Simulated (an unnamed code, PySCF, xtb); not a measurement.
Reaction 4 R1 + R2 → P1 + P2 + 2 P3 + P4, each structure at its B3LYP-D3(BJ)/def2-TZVP stationary point, reached from a drawn start (curvature not checked).
P1: CH4 (SMILES C), charge 0, multiplicity 1.
R1, H2 (SMILES [H][H]) (charge 0, multiplicity 1, Z-matrix in Å and degrees):
```
H
H 1 0.7440
```
P2: HCl (SMILES Cl), charge 0, multiplicity 1.
P3: HF (SMILES F), charge 0, multiplicity 1.
P4: SiH4 (SMILES [SiH4]), charge 0, multiplicity 1.
R2, CH3ClF2Si (SMILES C[Si](F)(F)Cl) (charge 0, multiplicity 1):
```xyz
8

Si     0.8066     0.1480     0.0622
F      1.1605     1.6818    -0.1471
F      1.3919    -0.2624     1.4800
C     -1.0094    -0.1201     0.0000
Cl     1.8055    -0.9222    -1.3586
H     -1.2451    -1.1728     0.1600
H     -1.4059     0.1786    -0.9710
H     -1.5039     0.4692     0.7745
```

```tsv
level	reaction energy (eV)	minus CCSD(T)/cc-pV(T+d)Z
GFN2-xTB	1.692	-1.521
HF/cc-pV(D+d)Z	2.255	-0.958
HF/cc-pV(T+d)Z	2.955	-0.258
SVWN5/def2-TZVPP	3.175	-0.038
PBE-D4/def2-TZVPP	3.182	-0.031
BLYP-D3(BJ)/def2-TZVPP	3.288	0.074
revPBE-D3(BJ)/def2-TZVPP	3.158	-0.055
r2SCAN/def2-TZVPP	3.491	0.278
r2SCAN-D3(BJ)/def2-TZVPP	3.516	0.303
B97M-V/def2-TZVPP	3.403	0.190
B3LYP/def2-TZVPP	3.088	-0.125
B3LYP-D3(BJ)/def2-TZVPP	3.247	0.034
B3LYP-D4/def2-TZVPP	3.281	0.067
PBE0-D4/def2-TZVPP	3.119	-0.095
BHLYP-D4/def2-TZVPP	3.262	0.049
M06-2X/def2-TZVPP	3.563	0.350
CAM-B3LYP-D4/def2-TZVPP	3.263	0.050
B2PLYP/def2-TZVPP	3.226	0.013
MP2/cc-pV(T+d)Z	3.464	0.251
CCSD(T)/cc-pV(T+d)Z	3.213	0.000
```

 The comparison column counts from a level with limits of its own.

P less R. No zero-point or thermal terms.

Frozen-core correlation throughout.

Codes used: unnamed code (Gaussian orbitals); PySCF for M06-2X and the D3/D4 terms; xtb for the GFN methods. All values are computed, each at the level named.

The unnamed code is a program for electronic structure.
